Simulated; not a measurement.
Gas-phase electronic energies from the program, PBE0-D4/def2-TZVP geometries. CCSD(T)/CBS adds triple-zeta CCSD(T) − MP2 to the extrapolated MP2 energy (def2 sets, frozen cores). This one scheme is used for every species. DFT in def2-TZVPP. One conformer a species, not always the lowest.

Consider the ligand exchange at the Si–N bond: `N[SiH2]C=O` + silanol → `O=C[SiH2]O[SiH3]` + NH₃.

`N[SiH2]C=O`:

```xyz
9

N    -0.832   -1.204    0.039
Si    0.633   -0.346    0.098
C     0.072    1.488   -0.036
O    -1.089    1.764   -0.221
H    -0.925   -2.196   -0.084
H    -1.665   -0.688   -0.198
H     1.594   -0.608   -1.014
H     1.395   -0.523    1.366
H     0.818    2.313    0.050
```

`O[SiH3]`:

Cartesian coordinates in Å:
```
O 1.269 -0.008 -0.177
Si -0.359 0.166 0.006
H 1.650 -0.868 0.000
H -1.114 -0.741 -0.902
H -0.658 1.576 -0.330
H -0.789 -0.124 1.402
```

`O=C[SiH2]O[SiH3]`:

Z-matrix (Å, degrees):
```
Si
C 1 1.920
O 1 1.620 2 107.1
H 1 1.486 2 108.9 3 120.4
H 1 1.486 2 108.8 3 -120.4
O 2 1.208 1 119.2 3 -0.1
H 2 1.116 1 121.5 3 180.0
Si 3 1.648 1 143.9 2 -0.5
H 8 1.485 3 106.2 1 -179.4
H 8 1.482 3 110.7 1 62.1
H 8 1.482 3 110.7 1 -61.0
```

NH₃:

Cartesian coordinates in Å:
```
N 0.116 -0.049 0.252
H 0.731 -0.325 -0.503
H -0.750 -0.559 0.131
H -0.096 0.932 0.119
```

CCSD(T)/CBS gives -0.67 eV.

Another level gave -0.68 eV. Which?
A. CCSD(T)/def2-TZVPP
B. r2SCAN/def2-TZVPP
C. PBE/def2-TZVPP
D. PBE-D4/def2-TZVPP

A. CCSD(T)/def2-TZVPP -0.68, PBE -0.54, PBE-D4 -0.58, r2SCAN -0.63 eV.

Largest T1 diagnostic among the species: 0.014.

In def2-TZVPP, CCSD(T) changes the Hartree–Fock value by +0.04 eV (the triples alone add +0.00 eV) and MP2 changes it by +0.05 eV. The D4 term adds −0.07 eV with B3LYP and −0.04 eV with PBE0; it sums over pairs of atoms, weighted by their polarisabilities, and B3LYP, whose exchange is more repulsive, gets the larger term.

B3LYP here is the variant with VWN-RPA as its local correlation; programs differ in this.

CCSD(T)/CBS has its own doubt, a few kJ/mol and more with outer-core shells, so smaller differences from it don't rank the levels.

Wall times of runs on species here (4 to 11 atoms): PBE0-D4/def2-TZVPP single point (4 runs), 0.46 to 3.3 s each on 2 to 4 threads; PBE-D4/def2-TZVPP single point (4 runs), 1.1 to 2.8 s each on 2 to 4 threads; PBE0-D4/def2-TZVP relaxation (4 runs), 2.4 to 47 s each on 2 to 4 threads; PBE0-D4/def2-TZVP vibrational analysis (3 runs), 7.5 s to 1.9 min each on 2 threads; CCSD(T)/def2-TZVPP single point (4 runs), 1.6 s to 3.1 min each on 2 to 4 threads. They ran on AMD EPYC 7R13 or Arm Neoverse V1 (where recorded). Some hosts were shared, so the times are rough. The program was a development build.
